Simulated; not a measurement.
Results of a calculation; reference values are marked as such.
All-electron atom: the curium ion Cm4.5+ in [Hg] 5f(up 3.5, down 3.5) 6p(up 2.5, down 2) (fractional occupations, a model configuration). Level of theory: scalar-relativistic Kohn-Sham, PBE, spin-polarised, spherical densities, point nucleus (a radial shooting solver on a logarithmic mesh with Libxc functionals).

Local quantities along the radius. ELF = 1/(1 + alpha^2) is the electron localisation function; alpha = (tau - tau_W)/tau_unif compares the Pauli kinetic energy density with that of the uniform gas (summed over spins). tau is taken from the large components.

```
   r/bohr * ELF (the largest magnitude, 1, reaches the edge; | marks zero)
0.0008122 |                                                      *
 0.000938 |                                                      *
 0.001083 |                                                      *
 0.001251 |                                                      *
 0.001445 |                                                      *
 0.001682 |                                                      *
 0.001942 |                                                      *
 0.002243 |                                                      *
 0.002591 |                                                      *
 0.002992 |                                                      *
 0.003455 |                                                      *
 0.004023 |                                                      *
 0.004646 |                                                      *
 0.005365 |                                                     *
 0.006196 |                                                     *
 0.007156 |                                                    *
 0.008331 |                                                 *
 0.009621 |                                             *
  0.01111 |                                      *
  0.01283 |                             *
  0.01482 |                      *
  0.01725 |                  *
  0.01992 |                  *
  0.02301 |                       *
  0.02657 |                              *
  0.03069 |                                    *
  0.03573 |                                        *
  0.04126 |                                        *
  0.04765 |                                    *
  0.05503 |                            *
  0.06356 |                    *
   0.0734 |                  *
  0.08545 |                        *
  0.09869 |                                 *
    0.114 |                                     *
   0.1316 |                                    *
    0.152 |                            *
    0.177 |                 *
   0.2044 |                  *
    0.236 |                            *
   0.2726 |                                     *
   0.3148 |                                      *
   0.3665 |                                *
   0.4232 |                     *
   0.4888 |                *
   0.5645 |                       *
   0.6519 |                                *
    0.759 |                                  *
   0.8765 |                             *
    1.012 |                       *
    1.169 |                      *
     1.35 |                        *
    1.559 |                          *
    1.815 |                         *
    2.096 |                  *
    2.421 |         *
    2.796 |  *
    3.229 |*
    3.759 *
    4.341 *
    5.014 *
```

On this mesh the ELF has minima near r = 0.017, 0.073, 0.18, 0.49, 1.2 bohr, which separate the shells, and maxima near 0.036 (0.74), 0.11 (0.70), 0.31 (0.71), 0.76 (0.63), 1.6 (0.49).

Time and hardware: the run behind this needed 0.47 s of wall time on one thread of Arm Neoverse N1. The host was shared with other jobs, which can slow a run.
